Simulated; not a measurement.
**Relative stability**

Two relaxed structures of CH$_{3}$BNS (charge -1), closed shell (PBE0-D4/def2-TZVPD; forces vanish, vibrations not checked).

A:

C1  (-0.466, 1.457, 0.167)
N2  (0.104, 0.392, -0.185)
B3  (0.562, -0.800, -0.607)
S4  (0.326, -2.384, 0.390)
H5  (-0.391, -1.850, 1.392)
H6  (0.233, 2.067, 0.809)
H7  (1.155, -0.972, -1.642)
(Å)

B:

C1  (-0.390, 1.136, 0.364)
N2  (0.534, 0.352, 0.056)
B3  (0.506, -1.017, -0.427)
S4  (0.247, -2.415, 0.591)
H5  (-1.460, 0.874, 0.292)
H6  (-0.176, 2.144, 0.747)
H7  (0.739, -1.074, -1.623)
(Å)

Program: an electronic-structure code. Basis: def2-TZVPPD. Cores are frozen in the correlated methods. B3LYP uses VWN-RPA correlation.

Task: Which structure is lower at CCSD(T), and by how much? (An estimate is asked for; the value comes from the calculation.)

Result: By the calculation: B, by 35.92 kcal/mol (electronic energy, against the other). By their contacts, A is CH₃BNS ([CH][N][BH][SH]), total charge -1 and B is CH₃BNS ([CH2][N][BH][S]), total charge -1.

All methods give the same order:

```json
{"method": "PBE-D4", "E(B) − E(A) (kcal/mol)": "-32.44"}
{"method": "r2SCAN-D4", "E(B) − E(A) (kcal/mol)": "-34.54"}
{"method": "PBE0-D4", "E(B) − E(A) (kcal/mol)": "-34.96"}
{"method": "B3LYP-D4", "E(B) − E(A) (kcal/mol)": "-34.37"}
{"method": "wB97M-V", "E(B) − E(A) (kcal/mol)": "-35.12"}
{"method": "HF", "E(B) − E(A) (kcal/mol)": "-40.71"}
{"method": "MP2", "E(B) − E(A) (kcal/mol)": "-38.16"}
{"method": "CCSD", "E(B) − E(A) (kcal/mol)": "-36.79"}
{"method": "CCSD(T)", "E(B) − E(A) (kcal/mol)": "-35.92"}
```

The T1 diagnostic stays at or below 0.021.

Labels in which every atom is bracketed show which atoms are joined, not bond orders.

For scale, one of the runs: CCSD(T)/def2-TZVPPD, 213 basis functions, launched by `dft run in.yaml --threads 2 --pin off --events-out ev --progress --plain --max-ram 4352MiB`. Time: 93 s of wall clock on 2 CPU threads of an Arm Neoverse V2; the host was shared. Peak host memory: 3 GiB.
